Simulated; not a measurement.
```yaml
crystal:
  periodic: [false, false, false]
  atoms:
    - {symbol: C, position_ang: [-1.172326, -0.839259, 0.962270]}
    - {symbol: Si, position_ang: [1.954481, -1.044286, 1.322157]}
    - {symbol: F, position_ang: [1.654481, -1.044286, 1.022157]}
    - {symbol: Si, position_ang: [0.760034, 0.771620, -1.478521]}
    - {symbol: F, position_ang: [-0.457110, 1.771358, -1.814604]}
    - {symbol: H, position_ang: [-1.281067, -1.689720, 0.285583]}
    - {symbol: H, position_ang: [-1.284987, -1.195635, 1.988907]}
    - {symbol: H, position_ang: [-1.982353, -0.134040, 0.754702]}
    - {symbol: H, position_ang: [0.620918, 1.121324, 1.699445]}
    - {symbol: H, position_ang: [2.029442, 1.521540, -1.666466]}
    - {symbol: H, position_ang: [0.711499, -0.343465, -2.462099]}
basis:
  gaussian: {orbitals: "6-31G*", point_charges: [{charge: 1.00, position_ang: [5.820, -0.311, 0.434]}]}
hamiltonian: {xc: {name: SPW92}}
scf: {lower_state_search: light}
```

```sh
$ dft run in.yaml --threads 4 --pin off --events-out ev --progress --plain --max-ram 10444MiB
```

Shortened log:

```
Functional definition: SPW92
1099 factors; their error is unknown
mean field evaluation 1: about -21616.9832 eV, gradient 8.4e1 eV
mean field evaluation 2: about -21461.4301 eV, gradient 1.3e2 eV
mean field evaluation 4: about -21623.9632 eV, gradient 3.6e1 eV
mean field evaluation 8: about -21632.2084 eV, gradient 1.2e1 eV
mean field evaluation 16: about -21633.0986 eV, gradient 1.9e-1 eV
mean field evaluation 32: about -21632.9080 eV, gradient 1.9e0 eV
a density is far from that of the atoms, so the factors are made again for it
1011 factors; integrals over basis functions are off by at most 5.7e-4 eV
mean field -21632.99251033 eV, -794.9978113857 hartree, gradient 1.3e-5 eV, S^2 0.000000; 0 other end points of the search recorded, 0 dependent functions left out
reference -21632.99254677 eV, -794.9978127247 hartree; 29, 29 occupied and 66, 66 virtual orbitals, 1011 factors
Total energy: -21632.99254677 eV, -794.9978127247 hartree
```

In this input one atom was put on top of another. The run converged. The result belongs to that input, not to the molecule as meant.
